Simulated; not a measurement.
Species: Nd+. Configuration: [Kr] 4d10 4f4.5 5s1.5 5p6 6s1 (fractional occupations, a model configuration).

All-electron calculation, Dirac Kohn-Sham, PBEsol, spin-unpolarised, spherical densities, finite nucleus; open shells fill j = l - 1/2 first; Fermi nuclear charge, rms radius 4.9123 fm. Program: a radial shooting solver on a logarithmic mesh with Libxc functionals.

Energy parts (Ry):
total: -19249.8717
kinetic: 20755.4505
electron-nucleus: -47019.3846
Hartree: 7452.9949
exchange-correlation: -438.9326

Orbitals (lengths in bohr, moments of r in powers of bohr; r(max) is where P^2 peaks):
orbital  occ.  eigenvalue (Ry)      <r^2>   r(max)      <r^4>
1s1/2       2        -3185.683  0.0007604  0.01510  1.528e-06
2s1/2       2        -515.3536    0.01198  0.08568  0.0002482
2p1/2       2        -487.6669   0.008753  0.06509  0.0001552
2p3/2       4        -449.4664    0.01000  0.07053  0.0001967
3s1/2       2        -112.0201    0.08102   0.2441   0.009946
3p1/2       2        -100.1842    0.07602   0.2309   0.009176
3p3/2       4        -92.55888    0.08338   0.2426    0.01097
3d3/2       4        -71.91854    0.06761   0.1941   0.008223
3d5/2       6        -70.26921    0.06969   0.1974   0.008693
4s1/2       2        -22.52573     0.4174   0.5658     0.2540
4p1/2       2        -18.06177     0.4440   0.5732     0.2958
4p3/2       4        -16.40957     0.4852   0.5985     0.3533
4d3/2       4         -9.07244     0.5746   0.6148     0.5414
4d5/2       6         -8.78140     0.5914   0.6231     0.5738
4f5/2     4.5         -0.52699      1.814   0.6660      12.10
4f7/2       0         -0.49846      1.902   0.6716      13.64
5s1/2     1.5         -3.40120      2.456    1.324      8.953
5p1/2       2         -2.21545      3.159    1.453      15.49
5p3/2       4         -1.99367      3.514    1.527      19.23
5d3/2       0         -0.55351      9.492    2.148      167.9
5d5/2       0         -0.53795      9.898    2.191      182.3
6s1/2       1         -0.60523      17.95    3.542      478.0
6p1/2       0         -0.39946      27.11    4.324       1101
6p3/2       0         -0.37751      29.47    4.518       1295

The highest occupied level is 4f5/2 at -7.170 eV. The configuration is held as typed, so some empty levels lie below it. The density falls to 0.001 e/bohr^3 at r = 4.62 bohr.

Timing: the run behind this took 0.23 s of wall time on one thread (processor not recorded).
